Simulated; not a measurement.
Coupled-cluster diagnostics for SnH2Me(vinyl) (C₃H₈Sn).

Geometry of the singlet (r2SCAN-D4/def2-SVP):

```xyz
12

C    -0.582   -1.617    1.359
C     0.692    1.253   -0.253
C     1.439    1.410   -1.355
Sn   -0.958   -0.114   -0.143
H    -2.402    0.733    0.254
H    -1.118   -0.835   -1.695
H    -1.427   -2.320    1.416
H    -0.450   -1.142    2.342
H     0.331   -2.176    1.107
H     0.943    1.848    0.637
H     1.246    0.851   -2.280
H     2.285    2.110   -1.388
```

In the def2 sets Sn takes a core potential; there is no spin–orbit coupling. Correlated methods freeze 7 core orbitals; core or outer-core shells of Sn are correlated, in sets that lack core-valence functions.

(1) Estimate the CCSD(T) correlation energy, the shares of MP2 and (T), T1 and the reference's ⟨S²⟩ for: charge 0, singlet, own geometry in def2-SVP; and the rough time on 2 threads of AMD EPYC 9R14 on a shared host.

Answers

(1) 
```csv
state,basis,correlation (eV),MP2 share (%),(T) share (%),T1,⟨S²⟩ (pure),wall time,remarks
"charge 0, singlet, own geometry",def2-SVP,-16.663,87.3,3.2,0.010,0.00 (0.00),8.5 s,restricted SCF unstable
```
Customary marks for T1 are 0.02 (closed shells), 0.045 (open shells) and about 0.05 (3d metals). T1 stays under 0.02 throughout.
